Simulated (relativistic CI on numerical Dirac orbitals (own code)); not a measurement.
# Level scheme of Lv XII

Method of calculation: Dirac-Coulomb-Breit CI, orbitals from a KLI potential per configuration, model QED (radiative potential, 1s self-energy scaled to tabulated hydrogen-like ionisation energies up to Z = 110 and extrapolated), unscaled Slater integrals (own radial code, finite nucleus).

Configurations in the expansion (outside the closed core [Xe] 4f14 5d10 6s2): 5f¹⁴6p⁶6d⁵, 5f¹⁴6p⁶6d⁴7s, 5f¹⁴6p⁶6d⁴6f, 5f¹⁴6p⁶6d⁴7p, 5f¹⁴6p⁵6d⁶, 5f¹⁴6p⁶6d³7s7p, 5f¹⁴6p⁶6d³6f7s, 5f¹⁴6p⁶6d⁴6g, 5f¹⁴6p⁶6d⁴5g, 5f¹⁴6p⁶6d⁴7d, 5f¹⁴6p⁶6d⁴8s, 5f¹⁴6p⁶6d³5g7p, 5f¹⁴6p⁶6d⁴8p, 5f¹⁴6p⁵6d⁵7s, 5f¹⁴6p⁶6d⁴7f, 5f¹³6p⁶6d⁶, 5f¹⁴6p⁶6d⁴9p, 5f¹⁴6p⁶6d³7s², 5f¹⁴6p⁶6d²6f7s², 5f¹⁴6p⁶6d²7s²7p, 5f¹⁴6p⁶6d²6g7s², 5f¹⁴6p⁶6d²5g7s², 5f¹⁴6p⁶6d³7p², 5f¹⁴6p⁶6d²7s7p², 5f¹⁴6p⁶6d²6f7p², 5f¹⁴6p⁶6d²7p³, 5f¹⁴6p⁶6d²6g7p², 5f¹⁴6p⁶6d²5g7p². Double excitations out of closed p, d and f shells are left out; levels of such configurations are missing from the list, as are those of other unlisted configurations, and high levels can miss mixing partners.

The lowest level is 5f¹⁴6p⁶6d⁵ ⁴P5/2, with 28 % of that term; Hund's rules for 5f¹⁴6p⁶6d⁵ give ⁶S with J = 5/2, of which the calculation keeps J, while another term leads.

| No. | Configuration | Term | J | E (cm⁻¹) | % | Next component (%) | jj configuration (%) |
| --- | --- | --- | --- | --- | --- | --- | --- |
| 1 | 5f¹⁴6p⁶6d⁵ | ⁴P | 5/2 | 0 | 28 | 21 ²D | 6d5/2 (91) |
| 2 | 5f¹⁴6p⁶6d⁵ | ⁶S | 5/2 | 38970 | 38 | 23 ²F | 6d3/2^3 6d5/2^2 (86) |
| 3 | 5f¹⁴6p⁶6d⁵ | ⁴G | 7/2 | 54101 | 35 | 22 ⁴D | 6d3/2^3 6d5/2^2 (98) |
| 4 | 5f¹⁴6p⁶6d⁵ | ⁴D | 3/2 | 55248 | 42 | 30 ⁴P | 6d3/2^3 6d5/2^2 (97) |
| 5 | 5f¹⁴6p⁶6d⁵ | ²H | 11/2 | 58007 | 40 | 38 ⁴G | 6d3/2^3 6d5/2^2 (97) |
| 6 | 5f¹⁴6p⁶6d⁵ | ⁴G | 9/2 | 62267 | 34 | 27 ²G | 6d3/2^3 6d5/2^2 (94) |
| 7 | 5f¹⁴6p⁶6d⁵ | ⁴D | 5/2 | 64200 | 33 | 26 ²D | 6d3/2^3 6d5/2^2 (89) |
| 8 | 5f¹⁴6p⁶6d⁵ | ⁴P | 1/2 | 66058 | 45 | 25 ²S | 6d3/2^3 6d5/2^2 (85) |
| 9 | 5f¹⁴6p⁶6d⁵ | ²F | 7/2 | 71564 | 38 | 31 ²G | 6d3/2^3 6d5/2^2 (95) |
| 10 | 5f¹⁴6p⁶6d⁵ | ²D | 3/2 | 86828 | 57 | 22 ⁴F | 6d3/2^3 6d5/2^2 (79) |
| 11 | 5f¹⁴6p⁶6d⁵ | ²D | 5/2 | 92707 | 30 | 28 ⁶S | 6d3/2^2 6d5/2^3 (84) |
| 12 | 5f¹⁴6p⁶6d⁵ | ⁴D | 7/2 | 102130 | 52 | 38 ⁴G | 6d3/2^2 6d5/2^3 (97) |
| 13 | 5f¹⁴6p⁶6d⁵ | ²I | 11/2 | 105174 | 51 | 46 ⁴G | 6d3/2^2 6d5/2^3 (98) |
| 14 | 5f¹⁴6p⁶6d⁵ | ⁴G | 9/2 | 106454 | 57 | 37 ²G | 6d3/2^2 6d5/2^3 (94) |
| 15 | 5f¹⁴6p⁶6d⁵ | ⁴D | 1/2 | 107763 | 74 | 14 ²S | 6d3/2^2 6d5/2^3 (95) |
| 16 | 5f¹⁴6p⁶6d⁵ | ⁴P | 3/2 | 111697 | 51 | 35 ⁴F | 6d3/2^2 6d5/2^3 (95) |
| 17 | 5f¹⁴6p⁶6d⁵ | ²F | 5/2 | 112690 | 43 | 27 ⁴D | 6d3/2^2 6d5/2^3 (94) |
| 18 | 5f¹⁴6p⁶6d⁵ | ²I | 13/2 | 112863 | 100 |  | 6d3/2^2 6d5/2^3 (100) |
| 19 | 5f¹⁴6p⁶6d⁵ | ²H | 9/2 | 122007 | 52 | 47 ⁴F | 6d3/2^2 6d5/2^3 (99) |
| 20 | 5f¹⁴6p⁶6d⁵ | ²G | 7/2 | 122210 | 57 | 37 ²F | 6d3/2^2 6d5/2^3 (97) |
| 21 | 5f¹⁴6p⁶6d⁵ | ⁴F | 5/2 | 124279 | 64 | 23 ²D | 6d3/2^2 6d5/2^3 (96) |
| 22 | 5f¹⁴6p⁶6d⁵ | ²D | 3/2 | 127237 | 87 | 6 ⁴D | 6d3/2^2 6d5/2^3 (79) |
| 23 | 5f¹⁴6p⁶6d⁵ | ⁴P | 1/2 | 131436 | 39 | 32 ²P | 6d3/2^2 6d5/2^3 (76) |
| 24 | 5f¹⁴6p⁶6d⁵ | ²G | 7/2 | 132687 | 44 | 34 ²F | 6d3/2^2 6d5/2^3 (92) |
| 25 | 5f¹⁴6p⁶6d⁵ | ²G | 9/2 | 143131 | 74 | 13 ²H | 6d3/2^2 6d5/2^3 (93) |
| 26 | 5f¹⁴6p⁶6d⁴7s | ⁴P | 1/2 | 146866 | 45 | 31 ⁶D | 6d3/2^4 7s (88) |
| 27 | 5f¹⁴6p⁶6d⁵ | ⁴P | 5/2 | 155489 | 31 | 16 ²F | 6d3/2 6d5/2^4 (76) |
| 28 | 5f¹⁴6p⁶6d⁵ | ²P | 3/2 | 158214 | 68 | 27 ²D | 6d3/2^2 6d5/2^3 (91) |
| 29 | 5f¹⁴6p⁶6d⁵ | ²D | 5/2 | 163083 | 57 | 25 ²F | 6d3/2^2 6d5/2^3 (67) |
| 30 | 5f¹⁴6p⁶6d⁵ | ²F | 7/2 | 167206 | 30 | 28 ⁴F | 6d3/2 6d5/2^4 (97) |
| 31 | 5f¹⁴6p⁶6d⁵ | ²D | 3/2 | 169497 | 28 | 28 ⁴D | 6d3/2 6d5/2^4 (92) |
| 32 | 5f¹⁴6p⁶6d⁵ | ²H | 11/2 | 171590 | 57 | 27 ²I | 6d3/2 6d5/2^4 (98) |
| 33 | 5f¹⁴6p⁶6d⁵ | ²G | 9/2 | 178370 | 57 | 17 ²H | 6d3/2 6d5/2^4 (92) |
| 34 | 5f¹⁴6p⁶6d⁵ | ²D | 5/2 | 183479 | 66 | 20 ²F | 6d3/2 6d5/2^4 (81) |
| 35 | 5f¹⁴6p⁶6d⁴7s | ⁶D | 3/2 | 184477 | 63 | 29 ⁴P | 6d3/2^3 6d5/2 7s (92) |
| 36 | 5f¹⁴6p⁶6d⁵ | ²G | 7/2 | 185609 | 57 | 30 ²F | 6d3/2 6d5/2^4 (92) |
| 37 | 5f¹⁴6p⁶6d⁵ | ²P | 1/2 | 194948 | 54 | 30 ²S | 6d3/2 6d5/2^4 (82) |
| 38 | 5f¹⁴6p⁶6d⁴7s | ⁶D | 5/2 | 200549 | 55 | 13 ⁴D | 6d3/2^3 6d5/2 7s (76) |
| 39 | 5f¹⁴6p⁶6d⁴7s | ²P | 1/2 | 203520 | 34 | 31 ⁴D | 6d3/2^3 6d5/2 7s (81) |
| 40 | 5f¹⁴6p⁶6d⁴7s | ⁶D | 7/2 | 205376 | 28 | 25 ⁴F | 6d3/2^3 6d5/2 7s (85) |
| 41 | 5f¹⁴6p⁶6d⁴7s | ⁴F | 9/2 | 205553 | 34 | 19 ²G | 6d3/2^3 6d5/2 7s (90) |
| 42 | 5f¹⁴6p⁶6d⁵ | ²D | 3/2 | 213971 | 72 | 17 ²P | 6d3/2 6d5/2^4 (90) |
| 43 | 5f¹⁴6p⁶6d⁴7s | ⁴H | 7/2 | 216153 | 28 | 25 ²G | 6d3/2^3 6d5/2 7s (87) |
| 44 | 5f¹⁴6p⁶6d⁴7s | ⁴D | 3/2 | 218499 | 36 | 25 ⁴F | 6d3/2^3 6d5/2 7s (89) |
| 45 | 5f¹⁴6p⁶6d⁴7s | ⁴G | 5/2 | 222637 | 32 | 25 ²F | 6d3/2^3 6d5/2 7s (88) |
| 46 | 5f¹⁴6p⁶6d⁵ | ²D | 5/2 | 232217 | 44 | 22 ²F | 6d5/2^5 (88) |
| 47 | 5f¹⁴6p⁶6d⁴7s | ⁶D | 9/2 | 245500 | 37 | 36 ⁴H | 6d3/2^2 6d5/2^2 7s (89) |
| 48 | 5f¹⁴6p⁶6d⁴7s | ⁶D | 5/2 | 246380 | 31 | 24 ²D | 6d3/2^2 6d5/2^2 7s (72) |
| 49 | 5f¹⁴6p⁶6d⁴7s | ⁶D | 1/2 | 247237 | 35 | 28 ⁴P | 6d3/2^2 6d5/2^2 7s (87) |
| 50 | 5f¹⁴6p⁶6d⁴7s | ⁶D | 7/2 | 248530 | 38 | 23 ⁴G | 6d3/2^2 6d5/2^2 7s (73) |
| 51 | 5f¹⁴6p⁶6d⁴7s | ⁴H | 11/2 | 255285 | 64 | 29 ⁴G | 6d3/2^2 6d5/2^2 7s (99) |
| 52 | 5f¹⁴6p⁶6d⁴7s | ⁴F | 3/2 | 255818 | 27 | 19 ⁶D | 6d3/2^2 6d5/2^2 7s (88) |
| 53 | 5f¹⁴6p⁶6d⁴7s | ⁴H | 7/2 | 260263 | 32 | 28 ⁴D | 6d3/2^2 6d5/2^2 7s (97) |
| 54 | 5f¹⁴6p⁶6d⁴7s | ⁴H | 13/2 | 261289 | 57 | 43 ²I | 6d3/2^2 6d5/2^2 7s (97) |
| 55 | 5f¹⁴6p⁶6d⁴7s | ⁴D | 5/2 | 263831 | 48 | 35 ⁴G | 6d3/2^2 6d5/2^2 7s (96) |
| 56 | 5f¹⁴6p⁶6d⁴7s | ⁴D | 3/2 | 264057 | 64 | 29 ⁴P | 6d3/2^2 6d5/2^2 7s (96) |
| 57 | 5f¹⁴6p⁶6d⁴7s | ⁴F | 5/2 | 266815 | 45 | 27 ⁴D | 6d3/2^2 6d5/2^2 7s (93) |
| 58 | 5f¹⁴6p⁶6d⁴7s | ²H | 9/2 | 267131 | 34 | 22 ⁴G | 6d3/2^2 6d5/2^2 7s (94) |
| 59 | 5f¹⁴6p⁶6d⁴7s | ⁴D | 1/2 | 270677 | 68 | 20 ²P | 6d3/2^2 6d5/2^2 7s (96) |
| 60 | 5f¹⁴6p⁶6d⁴7s | ²F | 7/2 | 271000 | 33 | 30 ⁴D | 6d3/2^2 6d5/2^2 7s (93) |
| 61 | 5f¹⁴6p⁶6d⁴7s | ²G | 9/2 | 271647 | 44 | 26 ⁴G | 6d3/2^2 6d5/2^2 7s (91) |
| 62 | 5f¹⁴6p⁶6d⁴7p | ⁴D° | 1/2 | 272610 | 36 | 24 ²P° | 6d3/2^4 7p1/2 (96) |
| 63 | 5f¹⁴6p⁶6d⁴7s | ²I | 11/2 | 272651 | 54 | 37 ²H | 6d3/2^2 6d5/2^2 7s (99) |
| 64 | 5f¹⁴6p⁶6d⁴7s | ²G | 7/2 | 277204 | 64 | 16 ⁴G | 6d3/2^2 6d5/2^2 7s (91) |
| 65 | 5f¹⁴6p⁶6d⁴7s | ²P | 3/2 | 279376 | 26 | 25 ²D | 6d3/2^2 6d5/2^2 7s (79) |
| 66 | 5f¹⁴6p⁶6d⁴7s | ²F | 5/2 | 280448 | 41 | 21 ²D | 6d3/2^2 6d5/2^2 7s (90) |
| 67 | 5f¹⁴6p⁶6d⁴7s | ⁴F | 3/2 | 286713 | 54 | 28 ²D | 6d3/2^2 6d5/2^2 7s (93) |
| 68 | 5f¹⁴6p⁶6d⁴7s | ⁴F | 9/2 | 286751 | 65 | 15 ²G | 6d3/2^2 6d5/2^2 7s (84) |
| 69 | 5f¹⁴6p⁶6d⁴7s | ⁴P | 5/2 | 287392 | 37 | 19 ⁴F | 6d3/2^2 6d5/2^2 7s (90) |
| 70 | 5f¹⁴6p⁶6d⁴7s | ⁴F | 7/2 | 300241 | 26 | 25 ²G | 6d3/2^2 6d5/2^2 7s (72) |

Energies count from the lowest computed level; ° marks odd parity. Filled j subshells are mostly left out of the jj labels.

The mean weight of the leading LS term, summed over parents, in these 70 levels is 47 %, and that of the leading jj configuration (from the same eigenvectors) 90 %, so jj coupling describes them better and the LS labels are nominal.

At this charge energies of transitions that change n are usually good to better than 1 %, and those within a shell (Δn = 0) to a few per cent. Terms inside the open d or f shell come out 10 to 20 % too wide with unscaled integrals. Levels and lines within the n = 5 or 6 shells can be off by up to 10 % or somewhat more, and those that change n by about 2 %, since core polarisation is missing.

LS names give the leading component of a level, which can be under half, so a name can repeat, a term be missing and a line seem to break the LS rules.

Cost: the run behind this took 12 s on one thread of Arm Neoverse V2. The host was shared, so the time is rough.
